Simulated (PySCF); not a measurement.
How methods differ on the excitation energy of Po

Po [Xe] 4f14 5d10 6s2 6p4 (3P) → Po [Xe] 4f14 5d10 6s1 6p5 (3P), as a difference of total energies. All numbers are calculated (PySCF 2.14, scalar relativity by spin-free X2C-1e, in aug-cc-pVTZ-DK3 (9s8p6d3f, 84 functions)). Correlated levels: valence: [Xe] 4f14 5d10 frozen. The calculations carry no spin-orbit coupling.

```csv
method,excitation energy (eV)
UHF,11.889
LDA,11.349
PBE,11.252
PBE0,11.453
r2SCAN,11.408
TPSS,11.240
B3LYP,11.428
MP2 (valence),11.133
SCS-MP2 (valence),11.018
```

**Question.** How much does correlation contribute at MP2 (valence)?

**Answer.** 11.133 − (11.889) = -0.756 eV, measured against UHF.

Spin-orbit coupling is strong in these open shells (close to jj coupling). The scalar numbers leave it out and a first-order estimate fails, so it can dominate the gap to the real levels.

The upper state lies above the first ionisation limit, where it may autoionise and the basis confines it.
